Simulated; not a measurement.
Task: Charge is removed step by step from the 5p down level of Ir, starting from [Kr] 4d10 4f14 5s2 5p(up 3, down 3) 5d7 6s2. Level of theory: scalar-relativistic Kohn-Sham, PBE, spin-polarised, spherical densities, finite nucleus; open shells are filled with parallel spins first (spin-orbit coupling, left out, can overturn this in heavy ions); Fermi nuclear charge, rms radius 5.4032 fm (a radial shooting solver on a logarithmic mesh with Libxc functionals). At the starting occupation the eigenvalue is -53.709 eV. Estimate the energy to remove one whole electron from this level, the eigenvalue at the end, and how far E(n) bends from a straight line.

Result: Delta-SCF 59.618 eV; final eigenvalue -65.996 eV; the deviation from the straight line is -1.538 eV at 0.5 electron removed, the largest on the grid computed. Slater's transition state (half an electron removed) gives 59.601 eV. Integrating minus the eigenvalue over the occupation (Janak's theorem) gives 59.684 eV. In this scalar-relativistic scheme the density is built from large components alone, so the theorem holds only approximately. The mean slope of the eigenvalue, de/dn, is 12.3 eV per electron.

Run times: 11 timed runs behind this took 0.31 to 0.33 s of wall time each (median 0.32 s), on one thread (processor not recorded).
